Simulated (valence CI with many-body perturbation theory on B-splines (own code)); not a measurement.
# Run record, No LXXIX

Calculated by configuration interaction combined with many-body perturbation theory (CI+MBPT): six valence electrons over a frozen Dirac-Fock core [Ar], a basis of 7 s, 7 p, 8 d, 6 f, 4 g, 1 h functions for each j, with the one-electron correlation potential Σ1 (screened to all orders), the two-electron term Σ2, the three-electron term Σ3, Breit, model QED; selected single and double excitations, second order for the rest, scaled by the run's own slope (own B-spline code, finite nucleus).

Command, and the settings that its task file holds:

```sh
python run_cv.py task.json out
```

```
atom No  Z=102  mass_number=259  rms_radius_fm=5.8989
core [Ar]
valence 3d6
avg = 1
basis = M
breit = 1
cap = 60000
capref = 1200
cscale = 1
de = 0.0
dress = 0
eps = 2e-08
extrap = 1
h = 0.27
hh = 1
l2 = 3
lcore = 6
maxit = 60
n2 = 5
natural = 1
nlev = 35
nno = [4, 4, 5, 4, 3, 1]
nroot = 26
nsp = [3, 3, 3, 2, 1, 0]
pt2 = 1
qed = 1
rpa = 1
s1 = 1
s2 = 1
s3 = 1
screen = 1
tol = 2e-05
whole = 1
```

It took 2.9 min on 1 thread of Intel(R) Xeon(R) Processor @ 2.30GHz (shared host).

Log. The first blocks belong to the next ion, which gives the ionisation energy. Fields: 2J, parity (1 odd), roots, reference size, generating configurations, candidates as configurations/state functions, variational space P, stored matrix elements, Davidson steps; e2 is the range of second-order energies in hartree. The first line gives the box (bohr), its intervals, the orbitals and the steps of their self-consistent field. Window is the range of levels sought, series limit the energy at which the first omitted orbital would enter, core excitation an estimate of the first excitation out of the core, left out the lowest levels not solved, and shifts from estimates the range by which levels moved from their first estimate, all in cm⁻¹.

```
rmax 1.5 intervals 54 orbitals 59 references ['3d6', '3d5 4s', '3d5 4p'] scf 4 t 1.0
2J=5 par=0 roots 2 ref 81 generators 3 cand 3453/45011 P 586/5983 nnz 9.6e+06 it 4
2J=5 par=0 roots 2 ref 81 generators 4 cand 2885/39109 P 2035/26394 nnz 1.6e+08 it 5
   second order: generators 4 cand 1436/18698 e2 -0.00009 -0.00002
reference levels 654, estimated 15, window 2910051 1/cm; series limit 63679016, core excitation 4052331
2J=8 par=0 roots 3 ref 77 generators 3 cand 3875/75133 P 614/11976 nnz 3.6e+07 it 5
2J=8 par=0 roots 3 ref 77 generators 4 cand 3418/65691 P 1475/29206 nnz 2e+08 it 5
   second order: generators 5 cand 5065/187893 e2 -0.00182 -0.00098
2J=4 par=0 roots 3 ref 86 generators 3 cand 3957/64543 P 728/11978 nnz 3.6e+07 it 5
2J=4 par=0 roots 3 ref 86 generators 4 cand 3410/55125 P 1755/29422 nnz 1.9e+08 it 5
   second order: generators 5 cand 4906/156533 e2 -0.00125 -0.00065
2J=0 par=0 roots 2 ref 26 generators 3 cand 3084/13846 P 2148/10941 nnz 2.4e+07 it 4
2J=0 par=0 roots 2 ref 26 generators 3 cand 1497/5422 P 2544/13128 nnz 3.3e+07 it 5
   second order: generators 5 cand 5174/47025 e2 -0.00003 -0.00003
2J=6 par=0 roots 3 ref 88 generators 2 cand 3389/74280 P 449/11975 nnz 3.9e+07 it 5
2J=6 par=0 roots 3 ref 88 generators 2 cand 3049/64881 P 1073/28000 nnz 1.8e+08 it 7
   second order: generators 3 cand 2425/48856 e2 -0.00146 -0.00137
2J=12 par=0 roots 1 ref 31 generators 1 cand 2423/48334 P 618/11959 nnz 4e+07 it 4
2J=12 par=0 roots 1 ref 31 generators 2 cand 2739/42877 P 1474/27609 nnz 1.8e+08 it 5
   second order: generators 2 cand 1883/27227 e2 -0.00037 -0.00037
2J=2 par=0 roots 2 ref 60 generators 2 cand 3317/42267 P 775/11996 nnz 3.4e+07 it 5
2J=2 par=0 roots 2 ref 60 generators 3 cand 2701/32828 P 1978/30265 nnz 1.9e+08 it 5
   second order: generators 4 cand 4038/117412 e2 -0.00007 -0.00007
2J=10 par=0 roots 1 ref 52 generators 1 cand 2490/60630 P 480/11931 nnz 4e+07 it 4
2J=10 par=0 roots 1 ref 52 generators 1 cand 2134/51235 P 1153/27422 nnz 1.8e+08 it 5
   second order: generators 2 cand 2302/40828 e2 -0.00094 -0.00094
left out: unestimated 5046252, estimated none, shifts from estimates -988 to 440
operators 1.3
```

The Davidson iterations converged.

No measured spectrum was set against this ion. As an estimate, large intervals hold to a few tenths of a per cent, small ones and those within an open d or f shell to about a per cent. Among the levels kept, up to 410 cm⁻¹ of a level comes from second order outside the variational space, and about a tenth of that is noise between levels of different J, which matters for small intervals. Only levels of the ground parity were solved; by the run's estimate the other parity begins above the list, which can be wrong where configurations are misplaced.

```yaml
Valence_energy: -2470.014 hartree
Ionisation_energy: "10469 eV (NIST: 10470 ± 120 eV (theoretical))"
Reference_configurations_for_the_orbitals: 3d6, 3d5 4s, 3d5 4p
Radial_orbitals: 59
Box_radius: 1.451 bohr
Largest_variational_space: 30265
Lowest_levels: (3d3/2^4 3d5/2^2) J=4 0, (3d3/2^4 3d5/2^2) J=2 109920, (3d3/2^4 3d5/2^2) J=0 370280, (3d3/2^3 3d5/2^3) J=4 [a] 2494200, (3d3/2^3 3d5/2^3) J=3 [a] 2500900, (3d3/2^3 3d5/2^3) J=6 2564900, (3d3/2^3 3d5/2^3) J=1 [a] 2568300, (3d3/2^3 3d5/2^3) J=5 2576400, (3d3/2^3 3d5/2^3) J=2 [a] 2684200, (3d3/2^3 3d5/2^3) J=3 [b] 2699300, (3d3/2^3 3d5/2^3) J=0 2800700, (3d3/2^3 3d5/2^3) J=4 [b] 2874600, (3d3/2^3 3d5/2^3) J=3 [c] 2900600, (3d3/2^3 3d5/2^3) J=1 [b] 2903800 cm⁻¹
```

Levels are named by their leading jj configuration (3d3/2^4 stands for four electrons in 3d with j = 3/2), which in mixed levels can hold well under half, so a name can repeat and another be missing. Letters in brackets count levels of one name in rising energy.
